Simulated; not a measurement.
All-electron atom: the mendelevium ion Md75+ in [Ar] 3d8. Method: scalar-relativistic Kohn-Sham, exchange-only LDA, spin-polarised, spherical densities, point nucleus; open shells are filled with parallel spins first (spin-orbit coupling, left out, can overturn this in heavy ions); computed with a radial shooting solver on a logarithmic mesh with Libxc functionals.

Unscreened Slater integrals over Kohn-Sham orbitals (eV). They are taken over the spin-up orbitals. Empty in this configuration: 4s.

F0(3d,3d): 209.26
F2(3d,3d): 107.82
F4(3d,3d): 69.670
F0(3d,3p): 195.95
F2(3d,3p): 94.086
G1(3d,3p): 101.57
G3(3d,3p): 67.699
F0(3d,3s): 200.56
G2(3d,3s): 85.791
F0(3d,4s): 124.68
G2(3d,4s): 12.949
F0(3p,3p): 188.58
F2(3p,3p): 93.624
F0(3p,3s): 192.00
G1(3p,3s): 125.01
F0(3p,4s): 122.45
G1(3p,4s): 13.317
F0(3s,3s): 196.07
F0(3s,4s): 123.45
G0(3s,4s): 10.152
F0(4s,4s): 100.55

Derived for the open shells (J is the average intra-shell exchange parameter used in DFT+U). 3d: Racah B = F2/49 - 5 F4/441 = 1.411 eV, C = 35 F4/441 = 5.529 eV, C/B = 3.92, F4/F2 = 0.646, J = (F2 + F4)/14 = 12.68 eV.

Timing: the calculation behind this took 0.15 s (wall time) on one thread (processor not recorded).
